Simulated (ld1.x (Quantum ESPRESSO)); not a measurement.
Building the TM semilocal potential for radium (LDA (PZ), scalar-relativistic).

The input file (ld1.x (Quantum ESPRESSO) 7.5):

```
&input
   title='Ra', zed=88., rel=1, dft='PZ', iswitch=3,
   config='[Rn] 6d0 7s2 7p0',
   nld=3, rlderiv=4.55, eminld=-3.0, emaxld=5.0, deld=0.02
 /
 &inputp
   pseudotype=1, tm=.true., lloc=0,
   nlcc=.false.,
   file_pseudopw='Ra.pp', file_wfcaegen='ae.wfc', file_wfcncgen='nc.wfc'
 /
3
6P  2  1   6.00   0.00  2.60  2.60  0.0
6D  3  2   0.00   0.00  4.20  4.20  0.0
7S  1  0   2.00   0.00  3.55  3.55  0.0
 &test
   configts(1)='6p6 6d0 7s2 7p0'
 /
```

Command:

```bash
ld1.x < Ra.in > Ra.out
```

Resulting log (shortened: banner, matrices, multipoles, cross overlaps and the repeated all-electron block are left out):

```
Program LD1 v.7.5
     --------------------------- All-electron run ----------------------------

     Ra
     scalar relativistic calculation

     atomic number is 88.00
     dft =PZ   lsd =0 sic =0 latt =0  beta=0.20 tr2=1.0E-14
     Exchange-correlation= PZ
                           (   1   1   0   0   0   0   0)
     mesh =1287 r(mesh) =  99.25211 a.u. xmin = -7.00 dx = 0.01250
     1 Ry =  13.60569312 eV, c = 137.03599908

     n l     nl                  e(Ry)          e(Ha)          e(eV)
     1 0     1S 1( 2.00)     -7656.0009     -3828.0005   -104165.1991
     2 0     2S 1( 2.00)     -1407.0874      -703.5437    -19144.3999
     2 1     2P 1( 6.00)     -1185.4931      -592.7465    -16129.4553
     3 0     3S 1( 2.00)      -349.0066      -174.5033     -4748.4769
     3 1     3P 1( 6.00)      -286.7930      -143.3965     -3902.0179
     4 0     4S 1( 2.00)       -85.5605       -42.7803     -1164.1099
     4 1     4P 1( 6.00)       -65.2102       -32.6051      -887.2294
     3 2     3D 1(10.00)      -229.1584      -114.5792     -3117.8588
     5 0     5S 1( 2.00)       -17.8274        -8.9137      -242.5537
     5 1     5P 1( 6.00)       -11.7305        -5.8652      -159.6014
     4 2     4D 1(10.00)       -43.5158       -21.7579      -592.0621
     6 0     6S 1( 2.00)        -2.5859        -1.2930       -35.1835
     5 2     5D 1(10.00)        -5.0897        -2.5449       -69.2490
     4 3     4F 1(14.00)       -20.0505       -10.0253      -272.8013
     6 1     6P 1( 6.00)        -1.2276        -0.6138       -16.7022
     6 2     6D 1( 0.00)        -0.1056        -0.0528        -1.4373
     7 0     7S 1( 2.00)        -0.2517        -0.1259        -3.4250
     7 1     7P 1( 0.00)        -0.0778        -0.0389        -1.0579

     final scf error:  6.9E-15 reached in  29 iterations

     Etot =  -49923.076262 Ry,  -24961.538131 Ha, -679238.055376 eV

     Ekin =   57747.477707 Ry,   28873.738853 Ha,  785694.460308 eV
     Encl = -125626.570971 Ry,  -62813.285486 Ha,-1709236.572727 eV
     Eh   =   18803.192817 Ry,    9401.596409 Ha,  255830.471202 eV
     Exc  =    -847.175815 Ry,    -423.587907 Ha,  -11526.414159 eV

     normalization and overlap integrals

     s(1S/1S) =  1.000000  <r> =   0.0146  <r2> =    0.0003  r(max) =   0.0087
     s(2S/2S) =  1.000000  <r> =   0.0612  <r2> =    0.0045  r(max) =   0.0516
     s(2P/2P) =  1.000000  <r> =   0.0564  <r2> =    0.0039  r(max) =   0.0438
     s(3S/3S) =  1.000000  <r> =   0.1579  <r2> =    0.0285  r(max) =   0.1455
     s(3P/3P) =  1.000000  <r> =   0.1612  <r2> =    0.0301  r(max) =   0.1474
     s(4S/4S) =  1.000000  <r> =   0.3440  <r2> =    0.1335  r(max) =   0.3239
     s(4P/4P) =  1.000000  <r> =   0.3690  <r2> =    0.1546  r(max) =   0.3448
     s(3D/3D) =  1.000000  <r> =   0.1463  <r2> =    0.0250  r(max) =   0.1207
     s(5S/5S) =  1.000000  <r> =   0.7309  <r2> =    0.5974  r(max) =   0.6857
     s(5P/5P) =  1.000000  <r> =   0.8254  <r2> =    0.7653  r(max) =   0.7673
     s(4D/4D) =  1.000000  <r> =   0.3845  <r2> =    0.1702  r(max) =   0.3491
     s(6S/6S) =  1.000000  <r> =   1.6708  <r2> =    3.1240  r(max) =   1.5071
     s(5D/5D) =  1.000000  <r> =   0.9962  <r2> =    1.1309  r(max) =   0.8804
     s(4F/4F) =  1.000000  <r> =   0.3877  <r2> =    0.1772  r(max) =   0.3081
     s(6P/6P) =  1.000000  <r> =   2.0968  <r2> =    4.9701  r(max) =   1.8407
     s(6D/6D) =  1.000000  <r> =   4.2233  <r2> =   21.5831  r(max) =   3.0349
     s(7S/7S) =  1.000000  <r> =   4.6760  <r2> =   24.6973  r(max) =   3.9955
     s(7P/7P) =  1.000000  <r> =   6.7720  <r2> =   52.2058  r(max) =   5.7412

     ------------------------ End of All-electron run ------------------------

     --------------------- Generating NC pseudopotential ---------------------

      Generating local pot.: lloc=0, matching radius rcloc =   3.5500

      Wfc   6P  rcut= 2.580  Using Troullier-Martins method

      Wfc   6D  rcut= 4.148  Using Troullier-Martins method

     ------------------- End of pseudopotential generation -------------------

     Computing logarithmic derivative in   4.55594

       Warning: n=3, l=1 expected 1 nodes, found 0
       Setting wfc to zero for this iteration
       (This warning will only be printed once per wavefunction)

     Computing logarithmic derivative in   4.55594
     Computing the partial wave expansion
       no projector for channel:   0
     R is outside the sphere for l=    1 j= 0.00
     R is outside the sphere for l=    2 j= 0.00

     ---------------------- Testing the pseudopotential ----------------------

     Ra
     scalar relativistic calculation

     atomic number is 88.00   valence charge is  8.00
     dft =PZ   lsd =0 sic =0 latt =0  beta=0.20 tr2=1.0E-14
     mesh =1287 r(mesh) =  99.25211 xmin = -7.00 dx = 0.01250

     n l     nl             e AE (Ry)        e PS (Ry)    De AE-PS (Ry)
     2 1     6P   1( 6.00)       -1.22759       -1.22759        0.00000
     3 2     6D   1( 0.00)       -0.10564       -0.10564        0.00000
     1 0     7S   1( 2.00)       -0.25173       -0.25173        0.00000
     3 1     7P   1( 0.00)       -0.07775       -0.07775        0.00000

     eps = 7.3E-15  iter =  8

     Etot =  -49923.076262 Ry,  -24961.538131 Ha, -679238.055376 eV
     Etotps =   -28.340291 Ry,     -14.170145 Ha,    -385.589297 eV

     Ekin =       8.044465 Ry,       4.022233 Ha,     109.450528 eV
     Encl =     -37.279786 Ry,     -18.639893 Ha,    -507.217332 eV
     Ehrt =      21.839969 Ry,      10.919984 Ha,     297.147909 eV
     Ecxc =      -4.497318 Ry,      -2.248659 Ha,     -61.189130 eV
     Epseu=     -16.447620 Ry,      -8.223810 Ha,    -223.781272 eV

     ---------------------- End of pseudopotential test ----------------------
```

Generation and configuration tests took about 2.6 s on one core of a shared server CPU.

Transferability test of the new file with ld1.x, input:

```
&input
   title='Ra', zed=88., rel=1, dft='PZ', iswitch=2,
   config='[Rn] 6d0 7s2 7p0'
 /
 &test
   file_pseudo='Ra.pp', nconf=10,
   configts(1)='6p6 6d0 7s2 7p0',
   configts(2)='6p6 6d0 7s1 7p0',
   configts(3)='6p6 6d0 7s0 7p0',
   configts(4)='6p6 6d0 7s1.5 7p0',
   configts(5)='6p6 6d0 7s1 7p1',
   configts(6)='6p6 6d0 7s0 7p1',
   configts(7)='6p5 6d0 7s2 7p0',
   configts(8)='6p6 6d0 7s0 7p2',
   configts(9)='6p6 6d0 7s1 7p0', lsdts(9)=1,
   configts(10)='6p6 6d0 7s1.5 7p0', lsdts(10)=1
 /
```

```bash
ld1.x < Ra.test.in > Ra.test.out
```

Pseudopotential blocks of its output, shortened (energy terms left out; the distinct warnings before each block abridged to one line each):

```
     Warning: n=3, l=1 expected 1 nodes, found 0
     ---------------------- Testing the pseudopotential ----------------------

     n l     nl             e AE (Ry)        e PS (Ry)    De AE-PS (Ry)
     2 1     6P   1( 6.00)       -1.22759       -1.22759        0.00000
     3 2     6D   1( 0.00)       -0.10564       -0.10564        0.00000
     1 0     7S   1( 2.00)       -0.25173       -0.25173        0.00000
     3 1     7P   1( 0.00)       -0.07775       -0.07775        0.00000

     eps = 8.3E-15  iter = 12

     Etot =  -49923.076262 Ry,  -24961.538131 Ha, -679238.055376 eV
     Etotps =   -28.340290 Ry,     -14.170145 Ha,    -385.589292 eV

     ---------------------- End of pseudopotential test ----------------------

          ---------------------- Testing the pseudopotential ----------------------

     n l     nl             e AE (Ry)        e PS (Ry)    De AE-PS (Ry)
     2 1     6P   1( 6.00)       -1.64451       -1.64027       -0.00424
     3 2     6D   1( 0.00)       -0.46534       -0.46384       -0.00150
     1 0     7S   1( 1.00)       -0.58504       -0.58433       -0.00071
     3 1     7P   1( 0.00)       -0.35143       -0.35143        0.00000

     eps = 3.7E-16  iter =  9

     Etot =  -49922.661278 Ry,  -24961.330639 Ha, -679232.409228 eV
     Etotps =   -27.925575 Ry,     -13.962788 Ha,    -379.946805 eV
     dEtot_ae =       0.414984 Ry
     dEtot_ps =       0.414715 Ry,   Delta E=       0.000269 Ry

     ---------------------- End of pseudopotential test ----------------------

          ---------------------- Testing the pseudopotential ----------------------

     n l     nl             e AE (Ry)        e PS (Ry)    De AE-PS (Ry)
     2 1     6P   1( 6.00)       -2.12167       -2.11306       -0.00861  !
     3 2     6D   1( 0.00)       -0.86785       -0.86474       -0.00312
     1 0     7S   1( 0.00)       -0.93102       -0.93118        0.00015
     3 1     7P   1( 0.00)       -0.62631       -0.62631        0.00000

     eps = 7.9E-16  iter =  9

     Etot =  -49921.900132 Ry,  -24960.950066 Ha, -679222.053318 eV
     Etotps =   -27.165010 Ry,     -13.582505 Ha,    -369.598784 eV
     dEtot_ae =       1.176130 Ry
     dEtot_ps =       1.175281 Ry,   Delta E=       0.000849 Ry

     ---------------------- End of pseudopotential test ----------------------

          ---------------------- Testing the pseudopotential ----------------------

     n l     nl             e AE (Ry)        e PS (Ry)    De AE-PS (Ry)
     2 1     6P   1( 6.00)       -1.42718       -1.42529       -0.00189
     3 2     6D   1( 0.00)       -0.27772       -0.27711       -0.00061
     1 0     7S   1( 1.50)       -0.41339       -0.41306       -0.00033
     3 1     7P   1( 0.00)       -0.20911       -0.20911        0.00000

     eps = 3.1E-15  iter =  9

     Etot =  -49922.910516 Ry,  -24961.455258 Ha, -679235.800294 eV
     Etotps =   -28.174586 Ry,     -14.087293 Ha,    -383.334768 eV
     dEtot_ae =       0.165745 Ry
     dEtot_ps =       0.165704 Ry,   Delta E=       0.000041 Ry

     ---------------------- End of pseudopotential test ----------------------

          Warning: convergence not achieved
     ---------------------- Testing the pseudopotential ----------------------

     n l     nl             e AE (Ry)        e PS (Ry)    De AE-PS (Ry)
     2 1     6P   1( 6.00)       -1.32604       -1.86271        0.53666  !
     3 2     6D   1( 0.00)       -0.17351       -0.12404       -0.04947  !
     1 0     7S   1( 1.00)       -0.30886       -0.00000       -0.30886  !
     3 1     7P   1( 1.00)       -0.12234       -0.12234        0.00000

     eps = 8.4E-06  iter =201

     Etot =  -49922.896585 Ry,  -24961.448292 Ha, -679235.610743 eV
     Etotps =   -27.340483 Ry,     -13.670241 Ha,    -371.986215 eV
     dEtot_ae =       0.179677 Ry
     dEtot_ps =       0.999808 Ry,   Delta E=      -0.820130 Ry

     ---------------------- End of pseudopotential test ----------------------

          BEWARE! Errors in PS-KS equations
     ---------------------- Testing the pseudopotential ----------------------

     n l     nl             e AE (Ry)        e PS (Ry)    De AE-PS (Ry)
     2 1     6P   1( 6.00)       -1.73525       -2.11306        0.37781  !
     3 2     6D   1( 0.00)       -0.53016       -0.33826       -0.19190  !
     1 0     7S   1( 0.00)       -0.63767       -0.39757       -0.24010  !
     3 1     7P   1( 1.00)       -0.40143       -0.40143        0.00000

     eps = 5.8E-15  iter = 19

     Etot =  -49922.427197 Ry,  -24961.213598 Ha, -679229.224391 eV
     Etotps =   -27.566442 Ry,     -13.783221 Ha,    -375.060544 eV
     dEtot_ae =       0.649065 Ry
     dEtot_ps =       0.773849 Ry,   Delta E=      -0.124783 Ry

     ---------------------- End of pseudopotential test ----------------------

          ---------------------- Testing the pseudopotential ----------------------

     n l     nl             e AE (Ry)        e PS (Ry)    De AE-PS (Ry)
     2 1     6P   1( 5.00)       -1.87032       -1.86567       -0.00465
     3 2     6D   1( 0.00)       -0.59320       -0.58932       -0.00389
     1 0     7S   1( 2.00)       -0.67574       -0.67026       -0.00547  !
     3 1     7P   1( 0.00)       -0.40827       -0.40827        0.00000

     eps = 4.7E-15  iter = 16

     Etot =  -49921.535386 Ry,  -24960.767693 Ha, -679217.090693 eV
     Etotps =   -26.799552 Ry,     -13.399776 Ha,    -364.626477 eV
     dEtot_ae =       1.540876 Ry
     dEtot_ps =       1.540738 Ry,   Delta E=       0.000137 Ry

     ---------------------- End of pseudopotential test ----------------------

          BEWARE! Errors in PS-KS equations
     Warning: n=2, l=1 expected 0 nodes, found 1
     ---------------------- Testing the pseudopotential ----------------------

     n l     nl             e AE (Ry)        e PS (Ry)    De AE-PS (Ry)
     2 1     6P   1( 6.00)       -1.41450       -2.11306        0.69856  !
     3 2     6D   1( 0.00)       -0.23276       -0.20765       -0.02511  !
     1 0     7S   1( 0.00)       -0.35603       -0.10681       -0.24922  !
     3 1     7P   1( 2.00)       -0.15597       -0.15597        0.00000

     eps = 2.7E-16  iter = 19

     Etot =  -49922.703143 Ry,  -24961.351571 Ha, -679232.978829 eV
     Etotps =   -27.476949 Ry,     -13.738474 Ha,    -373.842934 eV
     dEtot_ae =       0.373119 Ry
     dEtot_ps =       0.863341 Ry,   Delta E=      -0.490222 Ry

     ---------------------- End of pseudopotential test ----------------------

          ---------------------- Testing the pseudopotential ----------------------

     n l     nl             e AE (Ry)        e PS (Ry)    De AE-PS (Ry)
     2 1     6P   1( 3.00)       -1.64712       -1.64402       -0.00310
     3 2     6D   1( 0.00)       -0.47807       -0.47742       -0.00065
     1 0     7S   1( 1.00)       -0.60141       -0.60101       -0.00040
     3 1     7P   1( 0.00)       -0.36405       -0.36405        0.00000
     2 1     6P   2( 3.00)       -1.63840       -1.63326       -0.00514  !
     3 2     6D   2( 0.00)       -0.44444       -0.44206       -0.00238
     1 0     7S   2( 0.00)       -0.55714       -0.55618       -0.00096
     3 1     7P   2( 0.00)       -0.32597       -0.32597        0.00000

     eps = 9.6E-15  iter = 10

     Etot =  -49922.671348 Ry,  -24961.335674 Ha, -679232.546246 eV
     Etotps =   -27.935793 Ry,     -13.967897 Ha,    -380.085828 eV
     dEtot_ae =       0.404914 Ry
     dEtot_ps =       0.404497 Ry,   Delta E=       0.000416 Ry

     ---------------------- End of pseudopotential test ----------------------

          ---------------------- Testing the pseudopotential ----------------------

     n l     nl             e AE (Ry)        e PS (Ry)    De AE-PS (Ry)
     2 1     6P   1( 3.00)       -1.42862       -1.42715       -0.00147
     3 2     6D   1( 0.00)       -0.28362       -0.28333       -0.00029
     1 0     7S   1( 1.00)       -0.42068       -0.42049       -0.00020
     3 1     7P   1( 0.00)       -0.21434       -0.21434        0.00000
     2 1     6P   2( 3.00)       -1.42492       -1.42263       -0.00229
     3 2     6D   2( 0.00)       -0.27062       -0.26968       -0.00094
     1 0     7S   2( 0.50)       -0.40472       -0.40424       -0.00047
     3 1     7P   2( 0.00)       -0.20273       -0.20273        0.00000

     eps = 4.6E-15  iter =  9

     Etot =  -49922.912499 Ry,  -24961.456249 Ha, -679235.827263 eV
     Etotps =   -28.176604 Ry,     -14.088302 Ha,    -383.362227 eV
     dEtot_ae =       0.163763 Ry
     dEtot_ps =       0.163686 Ry,   Delta E=       0.000077 Ry

     ---------------------- End of pseudopotential test ----------------------
```
